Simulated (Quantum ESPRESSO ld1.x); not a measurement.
The numbers below are computed, except where a source is named.
Sc II, 20 electrons, occupied as [Ar] 3d1 4s1. Level of theory: non-relativistic Kohn-Sham, RPBE, spin-unpolarised, spherical densities, point nucleus (ld1.x of Quantum ESPRESSO 7.5).

Radial electron density D(r) = 4 pi r^2 rho(r):

| r (bohr) | D(r) (e/bohr) |
|---|---|
| 0.003565 | 0.8514 |
| 0.004085 | 1.093 |
| 0.00468 | 1.400 |
| 0.005361 | 1.785 |
| 0.006094 | 2.236 |
| 0.006981 | 2.828 |
| 0.007998 | 3.557 |
| 0.009164 | 4.446 |
| 0.01041 | 5.449 |
| 0.01193 | 6.712 |
| 0.01367 | 8.191 |
| 0.01566 | 9.892 |
| 0.0178 | 11.69 |
| 0.02039 | 13.77 |
| 0.02336 | 15.97 |
| 0.02677 | 18.20 |
| 0.03042 | 20.21 |
| 0.03486 | 22.11 |
| 0.03993 | 23.60 |
| 0.04575 | 24.51 |
| 0.05242 | 24.72 |
| 0.05957 | 24.24 |
| 0.06825 | 23.10 |
| 0.0782 | 21.53 |
| 0.08959 | 19.90 |
| 0.1018 | 18.72 |
| 0.1167 | 18.24 |
| 0.1337 | 18.81 |
| 0.1531 | 20.43 |
| 0.174 | 22.54 |
| 0.1994 | 24.77 |
| 0.2284 | 26.13 |
| 0.2617 | 25.90 |
| 0.2974 | 23.94 |
| 0.3408 | 20.24 |
| 0.3904 | 15.68 |
| 0.4473 | 11.36 |
| 0.5084 | 8.432 |
| 0.5824 | 7.000 |
| 0.6673 | 7.127 |
| 0.7645 | 8.063 |
| 0.8759 | 8.871 |
| 0.9955 | 8.901 |
| 1.141 | 7.977 |
| 1.307 | 6.339 |
| 1.497 | 4.492 |
| 1.701 | 2.969 |
| 1.949 | 1.806 |
| 2.233 | 1.112 |
| 2.559 | 0.7530 |
| 2.908 | 0.5765 |
| 3.332 | 0.4484 |
| 3.817 | 0.3275 |
| 4.373 | 0.2123 |
| 4.97 | 0.1247 |
| 5.694 | 0.06092 |
| 6.524 | 0.02426 |
| 7.474 | 0.007564 |
| 8.495 | 0.001980 |
| 9.733 | 0.0003594 |

D(r) has 3 maxima, at r = 0.0508, 0.242, 0.941 bohr, and minima at 0.117, 0.611 bohr, inside which lie 2.15, 10.37 electrons.

Timing: the calculation behind this took 1.3 s (wall time) on one thread (processor not recorded).
